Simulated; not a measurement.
Dispersion coefficients C6 (hartree bohr^6) between ground-configuration atoms and ions, from the Casimir-Polder integral (3/pi) of alpha_A(iw) alpha_B(iw). Method: non-relativistic Kohn-Sham, LDA (Slater exchange, Perdew-Wang correlation), spin-unpolarised, spherical densities, point nucleus; computed with a radial shooting solver on a logarithmic mesh with Libxc functionals. Response by self-consistent Sternheimer equations with the Hartree and adiabatic LDA kernel. For heavy and open-shell atoms this level of theory can miss by tens of per cent.

C6,O,Ni,I2+,Zn2+,N,B+,Zn
O,18.40,,,,,,
Ni,73.16,364.1,,,,,
I2+,43.29,174.7,102.1,,,,
Zn2+,11.41,40.92,26.70,7.784,,,
N,24.01,100.8,56.72,14.38,31.81,,
B+,21.71,101.8,51.72,12.24,29.61,29.18,
Zn,65.13,318.3,155.4,36.73,89.36,89.52,278.8

Static polarisabilities (bohr^3): O ([He] 2s2 2p4) 6.013, Ni ([Ar] 3d8 4s2) 45.95, I2+ ([Kr] 4d10 5s2 5p3) 14.52, Zn2+ ([Ar] 3d10) 2.897, N ([He] 2s2 2p3) 9.037, B+ ([He] 2s2) 10.78, Zn ([Ar] 3d10 4s2) 38.53. The combination rule 2 Ca Cb / ((alpha_b/alpha_a) Ca + (alpha_a/alpha_b) Cb) gives 71.17 for Ni-O, against 73.16 from the integral.

Timing: 7 timed runs behind this needed 0.11 to 3.7 s of wall time each (median 0.45 s), on one thread (processor not recorded).
